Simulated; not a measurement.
Pulling on the O3–H4 bond in FHOSi (SMILES O[Si]F) (multiplicity 1 held, fragments rigid). Energies count from the point at 0.966 Å.
Geometry at that point (charge 0, multiplicity 1):
```xyz
4

Si     0.00937     0.00603     0.61023
F     -0.73513     1.02563    -0.41740
O      0.73079    -1.04613    -0.42561
H      0.63861    -0.94607    -1.38174
```

R- and RO- levels are restricted; in cc, def2 and unpolarised 6-31G sets they are followed outwards from rest. U- levels take the lowest unrestricted solution at each point, which mixes spins at long bonds. Active spaces are followed from a long bond inwards. Levels need not reach the same state.

Correlated levels freeze the cores. At so long a bond, coupled cluster on a restricted reference (here R-CCSDT and R-CCSDT(Q)) can end too high or turn over, which is a failure of the method and not the bond's true energy.

Codes used: unnamed code (Gaussian basis) for Hartree–Fock, density functionals and correlated methods. Values without a source in brackets are computed.

```tsv
level	energy at R = 3.090 Å (kJ/mol)
R-HF/cc-pV(D+d)Z	869.6
U-HF/cc-pV(D+d)Z	375.2
R-MP2/cc-pV(D+d)Z	554.3
U-SCS-MP2/cc-pV(D+d)Z	501.2
R-CCSDT/cc-pV(D+d)Z	466.9
R-CCSDT(Q)/cc-pV(D+d)Z	451.4
CASSCF(4,3)/cc-pV(D+d)Z	439.4
FIC-NEVPT4(SD) on CASSCF(4,3)/cc-pV(D+d)Z	500.5
FIC-MRCISD+Q on CASSCF(4,3)/cc-pV(D+d)Z	?
```

### Question
What belongs in the gaps?

### Answer

- FIC-MRCISD+Q on CASSCF(4,3)/cc-pV(D+d)Z, energy at R = 3.090 Å (kJ/mol): 486.7

Doubts at one or more of the structures used: a restricted determinant that unrestricted orbitals would lower (R-HF/cc-pV(D+d)Z, R-MP2/cc-pV(D+d)Z, R-CCSDT/cc-pV(D+d)Z, R-CCSDT(Q)/cc-pV(D+d)Z); a spin-contaminated determinant (U-HF/cc-pV(D+d)Z, U-SCS-MP2/cc-pV(D+d)Z); other coupled-cluster roots lie near (R-CCSDT/cc-pV(D+d)Z, R-CCSDT(Q)/cc-pV(D+d)Z); active orbitals that take no part (CASSCF(4,3)/cc-pV(D+d)Z, FIC-NEVPT4(SD) on CASSCF(4,3)/cc-pV(D+d)Z, FIC-MRCISD+Q on CASSCF(4,3)/cc-pV(D+d)Z).

The program is a quantum-chemistry and plane-wave code.
